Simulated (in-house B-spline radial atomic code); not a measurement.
Results of a calculation; reference values are marked as such.
C6 from the polarisability at imaginary frequency: Lr³⁺

B97-1 linear response of the closed shell [Rn] 5f14, from a B-spline radial code for spherical atoms; scalar-relativistic (spin-free one-electron X2C), finite nucleus, no spin-orbit coupling; shells from n = 4 respond.

The dispersion coefficient of two like species is C6 = (3/π) ∫ α(iu)² du from 0 to ∞.

| u (hartree) | α(iu) (bohr³) |
| --- | --- |
| 0 | 5.861 |
| 0.24 | 5.602 |
| 0.56 | 4.849 |
| 0.96 | 3.914 |
| 1.6 | 2.79 |
| 2.4 | 1.926 |
| 3.6 | 1.227 |
| 5.6 | 0.6916 |
| 8 | 0.4119 |
| 12 | 0.2182 |
| 20 | 0.0949 |
| 40 | 0.03058 |

Q: Fit one oscillator, α(iu) = α(0)/(1 + u²/ω²), through u = 1.6 and estimate C6.

A: From α(0)/α(iu) − 1 = 5.861/2.79 − 1 = 1.1007, ω = u/√1.1007 = 1.5250 hartree (41.5 eV). London's formula gives C6 = (3/4) α(0)² ω = 0.75 × 5.861² × 1.5250 = 39.29 hartree·bohr⁶, and the oscillator holds f = α(0) ω² = 13.63 electrons, of a sum of oscillator strengths of 81.2.

Q: How does that compare with the full integral?

A: The program's quadrature over all excitations gives C6 = 39.96, so the single oscillator is off by -1.7 %. At the last point the fit gives α = 0.00851 against 0.0306: higher excitations, and deeper shells where there are any, keep the true curve higher at large u.

Timing: the calculation behind this needed 5.3 s (wall time) on one thread of Intel Xeon 6975P-C (Granite Rapids). The host was shared with other jobs.
